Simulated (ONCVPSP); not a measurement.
# Hardness and transferability of assorted potentials

Generated with ld1.x 7.5 (TM, RRKJ, ultrasoft, PAW), atompaw 4.2 or ONCVPSP 4.0.1. The cutoff is in Ry: for ld1.x and atompaw files where the sum of valence levels is converged to 10 mRy in a Bessel basis, for ONCV files where the hardest occupied wave has 1 mHa per electron of residual kinetic energy. The error is the largest all-electron minus pseudo excitation energy over each file’s own four to seven test configurations (ionisations up to +4, promotions, holes and added fractions of an electron), all of which were solved. The labels leave out finer settings (local radius, basis sizes, second energies), which also bear on the numbers. Spin-polarised tests are not counted. The rows are a selection from randomly drawn settings: files with unsolved tests, undetermined cutoffs or missed reference levels are left out.

A true bound ghost makes a file unfit for plane-wave use even where its test errors are small: the radial tests pick states by their node count and pass the ghost by.

| element | potential | cutoff (Ry) | largest error (meV) | bound ghosts |
| --- | --- | --- | --- | --- |
| Mg | ONCV, PBE, scalar-relativistic, rc 2.50/1.25 (sp), local smoothed, core correction yes, reference 2p6 3s1.5 3p0.5, qcut 2.6/13.9, projectors 2/3 | 122 | +29 | none |
| Fe | ONCV, PBE, scalar-relativistic, rc 1.15/1.25/1.15 (spd), local d, core correction yes, reference 3s2 3p6 3d6.5 4s1.5, qcut 11.2/8.5/12.9, projectors 3/2/0 | 140 | -3.1 | none |
| Zn | ONCV, PBE, scalar-relativistic, rc 0.95/0.75/1.30 (spd), local smoothed, core correction yes, reference 3s2 3p6 3d10 4s2, qcut 12.1/12.5/13.1, projectors 2/3/1 | 129 | -24 | none |
| Os | ONCV, PBE, scalar-relativistic, rc 1.65/1.25/1.60/1.75 (spdf), local smoothed, core correction yes, reference 5s2 5p6 5d6 6s2, qcut 6.2/5.7/5.4/6.4, projectors 2/3/2/3 | 171 | -21 | s, p, f |
| Fm | ONCV, PBE, scalar-relativistic, rc 3.10/2.40/2.85/1.45 (spdf), local smoothed, core correction yes, reference 5f12 6p6 7s2, qcut 1.8/5.7/3.4/13.2, projectors 3/2/2/2 | 124 | +121 | s, d |

(1) Fill in the row for P: ONCV, PBEsol, scalar-relativistic, rc 1.55/1.80 (sp), local smoothed, core correction yes, reference 3s2 3p2.5, qcut 4.9/4.1, projectors 2/3.

(2) Fill in the row for O: ONCV, PBE, scalar-relativistic, rc 0.90/1.95 (sp), local smoothed, core correction yes, reference 2s2 2p3.5, qcut 7.8/8.5, projectors 2/2.

(3) Fill in the row for Ca: ONCV, LDA (Perdew-Wang 92), scalar-relativistic, rc 1.55/1.20/1.55 (spd), local smoothed, core correction yes, reference 3s2 3p6 4s1, qcut 8.5/7.8/6.1, projectors 2/2/2.

Answers

(1) cutoff 21 Ry, largest error +64 meV, bound ghosts: none.

(2) cutoff 103 Ry, largest error +1690 meV, bound ghosts: none.

(3) cutoff 46 Ry, largest error -17 meV, bound ghosts: none.

Time and hardware: 8 timed runs behind this took 2.5 to 11 s of wall time each (median 5.3 s), on one thread of AMD EPYC 7R43 (where recorded). Some machines were shared with other jobs.
